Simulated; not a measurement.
Reactions of `[InH2][I]`.

Isolated molecules relaxed with PBE0-D4/def2-TZVP; ΔE leaves out vibrations. CBS: MP2 limit from def2 TZ/QZ plus the TZ coupled-cluster correction, frozen cores. This one scheme is used for every species. DFT in def2-TZVPP. Elements past krypton have def2 core potentials. For As, Ge, I, In outer-core shells are correlated without core-valence functions, which leaves a few kJ/mol of doubt a bond. Scalar relativity is left out up to krypton. Each species was taken in one conformer, which may not be the lowest. Close contacts that the SMILES don't draw, and that count in the energies: O···B 1.73 Å in `BC(=O)CO`; In···N 2.39 Å in `N[SiH2][NH][InH2]`.

```json
{"reaction": "`[InH2][I]` + `[AlH2][CH]1C[SiH2]1` → `[InH2][CH]1C[SiH2]1` + `[AlH2][I]`", "ωB97M-V (kcal/mol)": "7.3", "CCSD/CBS(def2) (kcal/mol)": "6.4", "PBE0-D4 (kcal/mol)": "7.8", "r2SCAN-D4 (kcal/mol)": "8.2", "CCSD(T)/CBS(def2) (kcal/mol)": "6.2"}
{"reaction": "`[InH2][I]` + `CS[SiH](F)Cl` → `C[S][InH2]` + `F[SiH](Cl)I`", "ωB97M-V (kcal/mol)": "12.4", "CCSD/CBS(def2) (kcal/mol)": "12.4", "PBE0-D4 (kcal/mol)": "12.1", "r2SCAN-D4 (kcal/mol)": "12.0", "CCSD(T)/CBS(def2) (kcal/mol)": "11.9"}
{"reaction": "`[InH2][I]` + `BC(=O)CO` → `O[CH2][InH][I]` + `BC=O`", "ωB97M-V (kcal/mol)": "13.3", "CCSD/CBS(def2) (kcal/mol)": "10.6", "PBE0-D4 (kcal/mol)": "12.9", "r2SCAN-D4 (kcal/mol)": "11.1", "CCSD(T)/CBS(def2) (kcal/mol)": "9.8"}
{"reaction": "`[InH2][I]` + `O[SiH3]` → `[SiH3][O][InH2]` + HI", "ωB97M-V (kcal/mol)": "23.0", "CCSD/CBS(def2) (kcal/mol)": "23.4", "PBE0-D4 (kcal/mol)": "24.9", "r2SCAN-D4 (kcal/mol)": "23.1", "CCSD(T)/CBS(def2) (kcal/mol)": "22.8"}
{"reaction": "`[InH2][I]` + `C[BH][GeH2][F]` → `C[BH][InH2]` + `[F][GeH2][I]`", "ωB97M-V (kcal/mol)": "19.1", "CCSD/CBS(def2) (kcal/mol)": "21.1", "PBE0-D4 (kcal/mol)": "19.2", "r2SCAN-D4 (kcal/mol)": "19.5", "CCSD(T)/CBS(def2) (kcal/mol)": "20.6"}
{"reaction": "`[InH2][I]` + `[AsH3]` → `[AsH2][InH2]` + HI", "ωB97M-V (kcal/mol)": "19.8", "CCSD/CBS(def2) (kcal/mol)": "20.8", "PBE0-D4 (kcal/mol)": "19.4", "r2SCAN-D4 (kcal/mol)": "20.1", "CCSD(T)/CBS(def2) (kcal/mol)": "20.4"}
{"reaction": "`[InH2][I]` + `FC[SiH2]CF` → `F[CH2][InH][I]` + `FC[SiH3]`", "ωB97M-V (kcal/mol)": "4.6", "CCSD/CBS(def2) (kcal/mol)": "3.2", "PBE0-D4 (kcal/mol)": "4.0", "r2SCAN-D4 (kcal/mol)": "3.8", "CCSD(T)/CBS(def2) (kcal/mol)": "2.9"}
{"reaction": "`[InH2][I]` + `[CH3][GeH2][C]#N` → `N#[C][InH2]` + `[CH3][GeH2][I]`", "ωB97M-V (kcal/mol)": "10.9", "CCSD/CBS(def2) (kcal/mol)": "12.3", "PBE0-D4 (kcal/mol)": "11.7", "r2SCAN-D4 (kcal/mol)": "12.2", "CCSD(T)/CBS(def2) (kcal/mol)": "12.1"}
{"reaction": "`[InH2][I]` + `N[SiH2]N` → `N[SiH2][NH][InH2]` + HI", "ωB97M-V (kcal/mol)": "24.9", "CCSD/CBS(def2) (kcal/mol)": "24.9", "PBE0-D4 (kcal/mol)": "26.5", "r2SCAN-D4 (kcal/mol)": "25.5", "CCSD(T)/CBS(def2) (kcal/mol)": "23.5"}
{"reaction": "`[InH2][I]` + H₂ → `[InH3]` + HI", "ωB97M-V (kcal/mol)": "32.3", "CCSD/CBS(def2) (kcal/mol)": "34.8", "PBE0-D4 (kcal/mol)": "33.3", "r2SCAN-D4 (kcal/mol)": "34.4", "CCSD(T)/CBS(def2) (kcal/mol)": "35.5"}
```

Largest T1 diagnostic: 0.021, for `BC=O`.

Wall-clock times of runs on species here (2 to 11 atoms): PBE0-D4/def2-TZVPP single point (28 runs), 0.05 to 6 s each on 2 to 4 threads; r2SCAN-D4/def2-TZVPP single point (28 runs), 0.2 to 10 s each on 2 to 4 threads; B97M-V/def2-TZVPP single point (25 runs), 0.15 to 21 s each on 2 to 4 threads; PBE0-D4/def2-TZVP relaxation (28 runs), 0.15 s to 1.8 min each on 2 to 4 threads; CCSD(T)/def2-TZVPP single point (28 runs), 0.1 s to 13 min each on 2 to 4 threads, plus one NVIDIA H100 GPU for 2 of the runs; PBE0-D4/def2-TZVP vibrational analysis (25 runs), 0.15 s to 4.5 min each on 2 to 4 threads. They ran on various AMD EPYC, Arm Neoverse and Intel Xeon processors (where recorded). Some hosts and some GPUs were shared, so the times are rough. The program was a development build.
